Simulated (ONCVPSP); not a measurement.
**Hardness and transferability of assorted potentials**

Generated with ld1.x 7.5 (TM, RRKJ, ultrasoft, PAW), atompaw 4.2 or ONCVPSP 4.0.1. The cutoff is in Ry: for ld1.x and atompaw files where the sum of valence levels is converged to 10 mRy in a Bessel basis, for ONCV files where the hardest occupied wave has 1 mHa per electron of residual kinetic energy. The error is the largest all-electron minus pseudo excitation energy over each file’s own four to seven test configurations (ionisations up to +4, promotions, holes and added fractions of an electron), all of which were solved. The labels leave out finer settings (local radius, basis sizes, second energies), which also bear on the numbers. Spin-polarised tests are not counted. The rows are a selection from randomly drawn settings: files with unsolved tests, undetermined cutoffs or missed reference levels are left out.

A true bound ghost makes a file unfit for plane-wave use even where its test errors are small: the radial tests pick states by their node count and pass the ghost by.

```csv
element,potential,cutoff (Ry),largest error (meV),bound ghosts
Zn,"ONCV, PBE, fully relativistic, rc 2.25/0.80/1.50 (spd), local smoothed, core correction yes, reference 3p6 3d10 4s2, qcut 3.7/16/10.1, projectors 1/2/2",168,-370,s
Rh,"ONCV, PBEsol, scalar-relativistic, rc 1.60/1.10/2.15 (spd), local smoothed, core correction yes, reference 4s2 4p6 4d7 5s2, qcut 6.4/7.6/7.4, projectors 2/2/2",164,-8.5,none
Ta,"ONCV, PBE, scalar-relativistic, rc 1.95/1.25/2.05/1.10 (spdf), local smoothed, core correction yes, reference 4f14 5s2 5p6 5d4 6s1, qcut 6.6/7.3/5.4/13.9, projectors 3/2/3/2",400,-5.3,none
Os,"ONCV, PBEsol, scalar-relativistic, rc 1.50/1.65/2.30 (spd), local smoothed, core correction yes, reference 5s2 5p6 5d6 6s2, qcut 9.3/6.7/7.6, projectors 2/2/1",58,-12,none
Ra,"ONCV, LDA (Perdew-Zunger), scalar-relativistic, rc 4.00/4.35/3.60 (spd), local smoothed, core correction yes, reference 7s2, qcut 1.4/1.9/2.9, projectors 3/1/1",3,-73,s
Cf,"ONCV, PBEsol, scalar-relativistic, rc 2.10/2.15/2.10/1.25 (spdf), local smoothed, core correction no, reference 5f10 6s2 6p6 7s1 7p1, qcut 7/8/7/17.8, projectors 2/3/2/1",153,-11,s
```

Fill in the row for Es: ONCV, PBE, scalar-relativistic, rc 2.40/2.30/2.50/0.95 (spdf), local smoothed, core correction yes, reference 5f11 6s2 6p6 7s2, qcut 5.4/5/3.5/13.1, projectors 2/3/1/1.

cutoff 171 Ry, largest error +51 meV, bound ghosts: s.

Fill in the row for Ni: ONCV, PBE, scalar-relativistic, rc 1.40/1.05/1.40 (spd), local smoothed, core correction no, reference 3s2 3p6 3d8 4s0.5, qcut 7.3/16.7/10.6, projectors 2/2/2.

cutoff 134 Ry, largest error +23 meV, bound ghosts: none.

Fill in the row for F: ONCV, PBEsol, non-relativistic, rc 0.60/1.65/1.70 (spd), local s, core correction yes, reference 2s1.5 2p5.5, qcut 11.5/8.3/4.7, projectors 0/2/1.

cutoff 662 Ry, largest error +5742 meV, bound ghosts: none.

Time and hardware: 9 timed runs behind this took 2.9 to 11 s of wall time each (median 5.7 s), on one thread (processor not recorded).
